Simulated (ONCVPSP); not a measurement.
**Cutoff test, As, ONCV**

* Element: As (Z = 33)
* Generator: ONCVPSP 4.0.1
* Type: optimised norm-conserving Vanderbilt (ONCV)
* Functional: revPBE
* Relativity: fully relativistic
* Frozen core: [Ne] 3s2
* Valence charge: 21
* Reference configuration: 3p6 3d10 4s2 4p3
* Partial waves: 4s: rc 1.50 bohr, ncon 4, nbas 9, qcut 4.5 1/bohr, 3 projectors, debl 2.4 Ha; 3p+4p: rc 1.05 bohr, ncon 4, nbas 8, qcut 14.1 1/bohr, 2 projectors; 3d: rc 1.05 bohr, ncon 4, nbas 8, qcut 17.5 1/bohr, 2 projectors, debl 1.2 Ha; f scattering state at 0.18 Ha: rc 1.60 bohr, ncon 3, nbas 6, qcut 7.6 1/bohr, 1 projector
* Local potential: polynomial inside 0.70 bohr (lpopt 5, dvloc0 2 Ha)
* Core correction: Teter function fitted to the true core (icmod 2), fcfact 0.2

Open shells are filled in proportion to 2j + 1.

In the d channel the program set the typed energies aside and used -1.480, 0.250 Ha (j = l + 1/2; the other j can differ).

**Question.** For each optimised wave give the share of its norm inside rc, the residual kinetic energy above qcut (Ha) and the cutoffs (Ha) for errors of 10, 1, 0.1 and 0.01 mHa per electron.

**Answer.**

```tsv
wave	norm inside rc	residual KE	10 mHa	1 mHa	0.1 mHa	0.01 mHa
4s	0.286	7.6e-04	6.8	9.8	28.6	86.0
s projector 2	0.088	2.2e-03	7.9	18.9	123.2	143.7
s projector 3	0.060	1.6e-02	10.6	19.5	158.9	184.0
3p j=3/2	0.941	1.3e-07	51.9	65.1	76.2	85.5
4p j=3/2	0.033	1.1e-08	36.7	51.5	65.1	76.5
3p j=1/2	0.947	1.7e-07	53.2	66.1	77.4	86.3
4p j=1/2	0.035	1.8e-08	38.0	53.2	66.6	78.2
3d j=5/2	0.868	5.4e-08	93.4	110.1	123.6	134.3
d projector 2 j=5/2	0.016	7.5e-09	65.5	88.7	107.5	122.6
3d j=3/2	0.871	5.6e-08	93.6	110.2	123.7	134.4
d projector 2 j=3/2	0.016	7.8e-09	65.6	88.8	107.6	122.8
f projector 1 j=7/2	0.000	4.3e-09	0.4	0.9	2.7	7.7
f projector 1 j=5/2	0.000	4.3e-09	0.4	0.9	2.7	7.7
```

The occupied waves need 110 Ha and 124 Ha for 1 and 0.1 mHa. Rows with under 1 % of the norm inside rc give no meaningful cutoff. Note: ghosts flagged at negative energy: s at -114.2 eV; GHOST(+) flags only above 600 eV. A true bound ghost makes a file unfit for plane-wave use.

Cost: the ONCVPSP run behind this took 6.7 s of wall time on one thread (processor not recorded).
